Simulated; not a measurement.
Results of a calculation; reference values are marked as such.
Polarisability of the astatine ion At+, [Hg] 6p4, at imaginary frequency. Code: a radial shooting solver on a logarithmic mesh with Libxc functionals. Model: scalar-relativistic Kohn-Sham, LB94 model potential, spin-polarised, spherical densities, finite nucleus; open shells are filled with parallel spins first (spin-orbit coupling, left out, can overturn this in heavy ions); Fermi nuclear charge, rms radius 5.5391 fm. Response by self-consistent Sternheimer equations with the Hartree and adiabatic LDA kernel, the relativistic mass of each level held fixed and spin-orbit coupling left out.

w (hartree),alpha1(iw) (bohr^3)
0.00266,23.04
0.0143,23.02
0.0360,22.92
0.0697,22.59
0.118,21.80
0.186,20.24
0.280,17.68
0.413,14.21
0.605,10.39
0.892,6.938
1.35,4.286
2.12,2.443
3.59,1.208
6.94,0.4514
17.5,0.1058

Static values: alpha1 = 23.04 bohr^3 (3.414 angstrom^3; uncoupled 37.24). C6 = 226.2, triple-dipole C9 = 3670 atomic units. One-pole (London) frequency 4 C6 / (3 alpha1^2) = 0.568 hartree, against 0.720 for minus the highest occupied eigenvalue.

The run behind this needed 2.2 s of wall time on one thread (processor not recorded).
